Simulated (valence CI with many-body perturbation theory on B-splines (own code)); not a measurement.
# Level structure of Es XCIV

Computed by valence CI with perturbative core correlation (CI+MBPT): four valence electrons over a frozen Dirac-Fock core [He], a basis of 11 s, 11 p, 9 d, 7 f, 5 g, 2 h, 1 i functions for each j, with the one-electron correlation potential Σ1, the two-electron term Σ2, the three-electron term Σ3, Breit, model QED; selected CI, second order for the rest (own B-spline code, finite nucleus).

No measured spectrum was set against this ion. As an estimate, large intervals hold to a few tenths of a per cent, small ones and those within an open d or f shell to about a per cent. Among the levels kept, up to 390 cm⁻¹ of a level comes from second order outside the variational space, and about a tenth of that is noise between levels of different J, which matters for small intervals.

Levels 1 to 45 of 80, with energies above the lowest level, (2s^2 2p1/2^2) J=0. "Leading %" is the weight of the configuration and term that name the level; weights of strongly mixed levels are sums over their largest components and can fall short. In the jj column 3d3/2^4 stands for four electrons in 3d with j = 3/2.

| No. | Configuration | Term | J | E (eV) | Leading % | Leading jj | Second component |
| --- | --- | --- | --- | --- | --- | --- | --- |
| 1 | 2s²2p² | ³P | 0 | 0 | 67 | 2s^2 2p1/2^2 (100 %) | 33 % 2s²2p² ¹S |
| 2 | 2s²2p² | ³P | 1 | 5772 | 100 | 2s^2 2p1/2 2p3/2 (100 %) |  |
| 3 | 2s²2p² | ¹D | 2 | 5787 | 66 | 2s^2 2p1/2 2p3/2 (100 %) | 34 % 2s²2p² ³P |
| 4 | 2s2p³ | ³P° | 2 | 6273 | 50 | 2s 2p1/2^2 2p3/2 (100 %) | 24 % 2s2p³ ⁵S° |
| 5 | 2s2p³ | ¹P° | 1 | 6407 | 32 | 2s 2p1/2^2 2p3/2 (100 %) | 29 % 2s2p³ ³D° |
| 6 | 2s²2p² | ³P | 2 | 11627 | 66 | 2s^2 2p3/2^2 (99 %) | 34 % 2s²2p² ¹D |
| 7 | 2s²2p² | ¹S | 0 | 11725 | 67 | 2s^2 2p3/2^2 (99 %) | 33 % 2s²2p² ³P |
| 8 | 2s2p³ | ⁵S° | 2 | 12013 | 51 | 2s 2p1/2 2p3/2^2 (100 %) | 46 % 2s2p³ ³D° |
| 9 | 2s2p³ | ³D° | 3 | 12058 | 100 | 2s 2p1/2 2p3/2^2 (100 %) |  |
| 10 | 2s2p³ | ³P° | 0 | 12174 | 100 | 2s 2p1/2 2p3/2^2 (100 %) |  |
| 11 | 2s2p³ | ³S° | 1 | 12207 | 54 | 2s 2p1/2 2p3/2^2 (100 %) | 44 % 2s2p³ ³D° |
| 12 | 2s2p³ | ¹D° | 2 | 12209 | 74 | 2s 2p1/2 2p3/2^2 (100 %) | 21 % 2s2p³ ³D° |
| 13 | 2s2p³ | ³P° | 1 | 12217 | 65 | 2s 2p1/2 2p3/2^2 (100 %) | 33 % 2s2p³ ¹P° |
| 14 | 2p⁴ | ³P | 2 | 12738 | 67 | 2p1/2^2 2p3/2^2 (99 %) | 33 % 2p⁴ ¹D |
| 15 | 2p⁴ | ¹S | 0 | 12838 | 66 | 2p1/2^2 2p3/2^2 (99 %) | 34 % 2p⁴ ³P |
| 16 | 2s2p³ | ³P° | 2 | 17962 | 50 | 2s 2p3/2^3 (100 %) | 21 % 2s2p³ ⁵S° |
| 17 | 2s2p³ | ¹P° | 1 | 18096 | 34 | 2s 2p3/2^3 (100 %) | 27 % 2s2p³ ³D° |
| 18 | 2p⁴ | ³P | 1 | 18555 | 100 | 2p1/2 2p3/2^3 (100 %) |  |
| 19 | 2p⁴ | ¹D | 2 | 18570 | 67 | 2p1/2 2p3/2^3 (100 %) | 33 % 2p⁴ ³P |
| 20 | 2s²2p3s | ³P° | 0 | 21475 | 100 | 2s^2 2p1/2 3s (100 %) |  |
| 21 | 2s²2p3s | ³P° | 1 | 21478 | 67 | 2s^2 2p1/2 3s (100 %) | 33 % 2s²2p3s ¹P° |
| 22 | 2s²2p3p | ³D | 1 | 21615 | 74 | 2s^2 2p1/2 3p1/2 (100 %) | 22 % 2s²2p3p ¹P |
| 23 | 2s²2p3p | ³P | 0 | 21702 | 66 | 2s^2 2p1/2 3p1/2 (99 %) | 33 % 2s²2p3p ¹S |
| 24 | 2s2p²3s | ⁵P | 1 | 21947 | 39 | 2s 2p1/2^2 3s (100 %) | 33 % 2s2p²3s ³S |
| 25 | 2s2p²3s | ³P | 0 | 22012 | 67 | 2s 2p1/2^2 3s (99 %) | 32 % 2s2p²3s ¹S |
| 26 | 2s2p²3p | ³P° | 1 | 22101 | 33 | 2s 2p1/2^2 3p1/2 (100 %) | 19 % 2s2p²3p ⁵D° |
| 27 | 2s2p²3p | ³P° | 0 | 22105 | 54 | 2s 2p1/2^2 3p1/2 (100 %) | 38 % 2s2p²3p ⁵D° |
| 28 | 2s²2p3p | ³D | 2 | 23357 | 51 | 2s^2 2p1/2 3p3/2 (100 %) | 33 % 2s²2p3p ¹D |
| 29 | 2s²2p3p | ³P | 1 | 23359 | 50 | 2s^2 2p1/2 3p3/2 (100 %) | 30 % 2s²2p3p ³S |
| 30 | 2s²2p3d | ³F° | 2 | 23450 | 75 | 2s^2 2p1/2 3d3/2 (100 %) | 20 % 2s²2p3d ¹D° |
| 31 | 2s²2p3d | ³D° | 1 | 23479 | 50 | 2s^2 2p1/2 3d3/2 (100 %) | 33 % 2s²2p3d ¹P° |
| 32 | 2s2p²3p | ³P° | 2 | 23824 | 27 | 2s 2p1/2^2 3p3/2 (83 %) | 14 % 2s2p²3p ⁵P° |
| 33 | 2s2p²3p | ³D° | 1 | 23842 | 29 | 2s 2p1/2^2 3p3/2 (100 %) | 22 % 2s2p²3p ¹P° |
| 34 | 2s²2p3d | ³F° | 3 | 23860 | 45 | 2s^2 2p1/2 3d5/2 (100 %) | 33 % 2s²2p3d ¹F° |
| 35 | 2s²2p3d | ³P° | 2 | 23865 | 40 | 2s^2 2p1/2 3d5/2 (83 %) | 29 % 2s²2p3d ³D° |
| 36 | 2s2p²3d | ³D | 1 | 23926 | 49 | 2s 2p1/2^2 3d3/2 (100 %) | 32 % 2s2p²3d ⁵F |
| 37 | 2s2p²3d | ³D | 2 | 23930 | 30 | 2s 2p1/2^2 3d3/2 (100 %) | 16 % 2s2p²3d ³F |
| 38 | 2s2p²3d | ³D | 3 | 24322 | 40 | 2s 2p1/2^2 3d5/2 (100 %) | 16 % 2s2p²3d ⁵D |
| 39 | 2s2p²3d | ³D | 2 | 24345 | 27 | 2s 2p1/2^2 3d5/2 (100 %) | 23 % 2s2p²3d ³F |
| 40 | 2p⁴ | ³P | 0 | 24471 | 66 | 2p3/2^4 (100 %) | 34 % 2p⁴ ¹S |
| 41 | 2s²2p3s | ³P° | 2 | 27360 | 99 | 2s^2 2p3/2 3s (99 %) |  |
| 42 | 2s²2p3s | ¹P° | 1 | 27374 | 66 | 2s^2 2p3/2 3s (99 %) | 33 % 2s²2p3s ³P° |
| 43 | 2s²2p3p | ³D | 2 | 27533 | 48 | 2s^2 2p3/2 3p1/2 (98 %) | 33 % 2s²2p3p ¹D |
| 44 | 2s²2p3p | ³P | 1 | 27533 | 50 | 2s^2 2p3/2 3p1/2 (98 %) | 28 % 2s²2p3p ³S |
| 45 | 2s2p²3s | ⁵P | 2 | 27694 | 83 | 2s 2p1/2 2p3/2 3s (99 %) | 8 % 2s2p²3s ³P |

The ionisation energy to 2s²2p ²P°1/2 of the next ion comes out as 37441 eV (NIST: 37400 ± 400 eV (theoretical)). All 80 levels together are meant to be complete up to 29494 eV.

The run behind this needed 3.3 min (wall time) on one thread of Arm Neoverse V2. The host was shared with other jobs.
